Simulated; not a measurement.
```yaml
crystal:
  periodic: [false, false, false]
  atoms:
    - {symbol: C, position_ang: [-1.367680, 1.581887, 0.863819]}
    - {symbol: N, position_ang: [-0.343927, 0.828636, 0.341356]}
    - {symbol: Si, position_ang: [-0.137690, -0.999165, 0.611148]}
    - {symbol: B, position_ang: [1.184826, -1.598023, -0.636220]}
    - {symbol: N, position_ang: [1.668784, -0.712501, -1.728982]}
    - {symbol: H, position_ang: [-2.386273, 1.086501, 0.579723]}
    - {symbol: H, position_ang: [-1.419420, 2.499609, 0.461701]}
    - {symbol: H, position_ang: [-1.219329, 1.724193, 1.897238]}
    - {symbol: H, position_ang: [0.606992, 1.290234, 0.509520]}
    - {symbol: H, position_ang: [-1.523061, -1.414185, 0.068107]}
    - {symbol: H, position_ang: [0.081437, -1.293413, 1.872949]}
    - {symbol: H, position_ang: [1.753585, -2.743354, -0.546224]}
    - {symbol: H, position_ang: [2.303815, -1.016066, -2.345108]}
    - {symbol: H, position_ang: [1.073885, 0.242089, -1.812346]}
basis:
  gaussian: {orbitals: cc-pVTZ-DK, final_grid: {core_spheres: 1, valence_spheres: 1, degree: 3}}
hamiltonian: {xc: {name: wB97M-V}}
output: {forces: true}
```

```sh
$ dft run in.yaml --threads 4 --pin off --events-out ev --progress --plain --max-ram 10444MiB
```

It prints (some lines left out):

```
Functional definition: wB97M-V
1559 factors; their error is unknown
373 factors; integrals over basis functions are off by at most 1.2e-5 eV
mean field evaluation 1: about -12726.6370 eV, gradient 6.3e1 eV
mean field evaluation 2: about -12725.8702 eV, gradient 6.6e1 eV
mean field evaluation 4: about -12734.5246 eV, gradient 2.0e0 eV
mean field evaluation 8: about -12736.0738 eV, gradient 5.7e1 eV
mean field evaluation 16: about -12743.3876 eV, gradient 2.9e-1 eV
mean field evaluation 32: about -12743.3881 eV, gradient 5.2e-5 eV
mean field -12743.38812557 eV, -468.3108758359 hartree, gradient 5.2e-5 eV, S^2 0.000000; 0 other end points of the search recorded, 0 dependent functions left out
reference -12743.38845870 eV, -468.3108880784 hartree; 24, 24 occupied and 256, 256 virtual orbitals, 1559 factors
Total energy: -12743.38845870 eV, -468.3108880784 hartree
Relativity: scalar
Atom 0 at    -1.367680     1.581887     0.863819 Å, force    45.157312   -21.865039    -3.425100 eV/Å
Atom 1 at    -0.343927     0.828636     0.341356 Å, force   -48.754253    22.521891     2.811308 eV/Å
Atom 2 at    -0.137690    -0.999165     0.611148 Å, force    -0.512653     8.160937    -8.486718 eV/Å
Atom 3 at     1.184826    -1.598023    -0.636220 Å, force    12.931967     5.136297   -20.077574 eV/Å
Atom 4 at     1.668784    -0.712501    -1.728982 Å, force   -11.707709    -1.001648    22.134570 eV/Å
Atom 5 at    -2.386273     1.086501     0.579723 Å, force     6.526730     2.409138     0.031415 eV/Å
Atom 6 at    -1.419420     2.499609     0.461701 Å, force     2.540192    -6.103434    -0.908723 eV/Å
Atom 7 at    -1.219329     1.724193     1.897238 Å, force     1.223944    -0.631070    -5.761611 eV/Å
Atom 8 at     0.606992     1.290234     0.509520 Å, force    -9.852935    -3.820280     0.688773 eV/Å
Atom 9 at    -1.523061    -1.414185     0.068107 Å, force     3.268800     0.215714     0.712380 eV/Å
Atom 10 at     0.081437    -1.293413     1.872949 Å, force     0.383173    -0.835241     5.144970 eV/Å
Atom 11 at     1.753585    -2.743354    -0.546224 Å, force    -0.899213     2.894701     0.174535 eV/Å
Atom 12 at     2.303815    -1.016066    -2.345108 Å, force    -5.342890     1.764071     5.973084 eV/Å
Atom 13 at     1.073885     0.242089    -1.812346 Å, force     5.037535    -8.846038     0.988690 eV/Å
Dipole moment:    -0.002176     0.266244     0.301700 e Å
```

What is wrong with this run?

The integration grid is far too coarse. The run converged. The result belongs to that input, not to the molecule as meant.
